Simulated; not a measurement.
`[OH][Zr]([Cl])([Cl])[Cl]` + `CC(C)[NH][InH][Cl]` → `CC(C)[NH][Zr]([Cl])([Cl])[Cl]` + `[OH][InH][Cl]`  (redistribution)

Program: an electronic-structure code. Geometries: PBE0-D4/def2-TZVP. ΔE: electronic, gas phase. CCSD(T)/CBS adds triple-zeta CCSD(T) − MP2 to the extrapolated MP2 energy (def2 sets, frozen cores). Functionals use def2-TZVPP. B3LYP here is the variant with VWN-RPA as its local correlation; programs differ in this. def2 core potentials past Kr. For In, Zr outer-core shells are correlated without core-valence functions, which leaves a few kJ/mol of doubt a bond. One conformer a species, not always the lowest.

`[OH][Zr]([Cl])([Cl])[Cl]`:

```xyz
6

O    -0.954   -0.830   -0.763
Zr    0.259    0.225    0.210
Cl    2.358    0.117   -0.810
Cl   -0.495    2.436    0.233
Cl    0.399   -0.587    2.396
H    -1.566   -1.361   -1.266
```

`CC(C)[NH][InH][Cl]`:

Z-matrix (Å, degrees):
```
C
C 1 1.515
H 1 1.091 2 111.0
H 1 1.096 2 110.6 3 -119.2
H 1 1.094 2 111.3 3 120.1
C 2 1.523 1 110.9 3 58.1
N 2 1.447 1 110.6 3 -177.6
H 2 1.102 1 107.3 3 -59.2
H 6 1.094 2 110.2 1 60.1
H 6 1.094 2 111.2 1 -60.4
H 6 1.093 2 110.9 1 179.6
In 7 1.991 2 130.5 1 -9.1
H 7 1.010 2 113.3 1 -178.8
Cl 12 2.346 7 106.1 2 -173.5
H 12 1.690 7 135.3 2 9.0
```

`CC(C)[NH][Zr]([Cl])([Cl])[Cl]`:

```xyz
16

C     0.097   -0.087   -1.504
C     0.898   -0.105   -0.214
C     1.283   -1.521    0.182
N     0.139    0.540    0.852
Zr   -1.690    1.307    0.965
Cl   -1.875    3.091   -0.553
Cl   -3.253   -0.358    0.411
Cl   -1.914    2.013    3.182
H    -0.155    0.934   -1.803
H    -0.828   -0.663   -1.395
H     0.670   -0.538   -2.315
H     1.817    0.475   -0.376
H     1.890   -1.988   -0.597
H     1.863   -1.528    1.109
H     0.388   -2.128    0.336
H     0.668    0.554    1.721
```

`[OH][InH][Cl]`:

Z-matrix (Å, degrees):
```
In
O 1 1.968
Cl 1 2.333 2 109.8
H 1 1.688 2 126.8 3 -180.0
H 2 0.961 1 111.6 3 0.0
```

**Question.** Is it downhill or uphill in electronic energy at CCSD(T)/CBS, and by how much? (An estimate is asked.)

**Answer.** The calculation gave: Uphill: ΔE = +37.5 kJ/mol.

**Question.** What do these levels give: B3LYP-D4, ωB97X-V, PBE, r2SCAN, PBE0, B3LYP, HF/def2-TZVPP, MP2/def2-TZVPP, CCSD/def2-TZVPP, HF/def2-QZVPP, MP2/def2-QZVPP, SCS-MP2/def2-QZVPP? (An estimate is asked.)

**Answer.** The calculation gave: B3LYP-D4 34.9, ωB97X-V 39.6, PBE 36.4, r2SCAN 37.2, PBE0 39.6, B3LYP 41.1, HF/def2-TZVPP 47.2, MP2/def2-TZVPP 33.3, CCSD/def2-TZVPP 37.6, HF/def2-QZVPP 47.9, MP2/def2-QZVPP 35.1, SCS-MP2/def2-QZVPP 35.9 kJ/mol.

Largest T1 diagnostic among the species: 0.016.

From PBE to PBE0 (25 % exact exchange), in def2-TZVPP and without D4, ΔE moves by +3.2 kJ/mol. In def2-TZVPP, CCSD(T) changes the Hartree–Fock value by −12.6 kJ/mol (the triples alone add −3.0 kJ/mol) and MP2 changes it by −14.0 kJ/mol.

Wall-clock times of runs on species here (5 to 16 atoms): PBE0-D4/def2-TZVPP single point (4 runs), 2.4 to 12 s each on 2 to 4 threads, plus one NVIDIA H100 GPU for 2 of the runs; wB97X-V/def2-TZVPP single point (4 runs), 6 to 16 s each on 2 to 4 threads, plus one NVIDIA H100 GPU for 2 of the runs; CCSD(T)/def2-TZVPP single point (4 runs), 23 s to 4.7 min each on 2 to 4 threads, plus one NVIDIA H100 GPU for 2 of the runs; PBE0-D4/def2-TZVP vibrational analysis (3 runs), 59 s to 3.8 min each on 2 to 4 threads, plus one NVIDIA H100 GPU for one of the runs. They ran on AMD EPYC 7R13 or Arm Neoverse N1 (where recorded). Some hosts and some GPUs were shared, so the times are rough. The program was a development build.
